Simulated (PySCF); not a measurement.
Method: PySCF 2.14.0 with PBE-D3(BJ)/def2-TZVP // PBE0-D3(BJ)/def2-SVP. Isolated molecules, 0 K electronic values unless said otherwise. 

Reference species (SMILES): `c1ccc2[nH]ccc2c1` (neutral, multiplicity 1).

| Quantity | Value |
|---|---|
| HOMO–LUMO gap | 3.82 eV |
| S1 oscillator strength | 0.056 |

Changed species: `c1ccc2[se]ccc2c1` (E = [Se]; the reference has E = [NH]).

### Question
What does the change do to the HOMO–LUMO gap and S1 oscillator strength?

### Answer
the HOMO–LUMO gap decreases by 0.21 eV, to 3.61 eV; the S1 oscillator strength stays essentially unchanged.
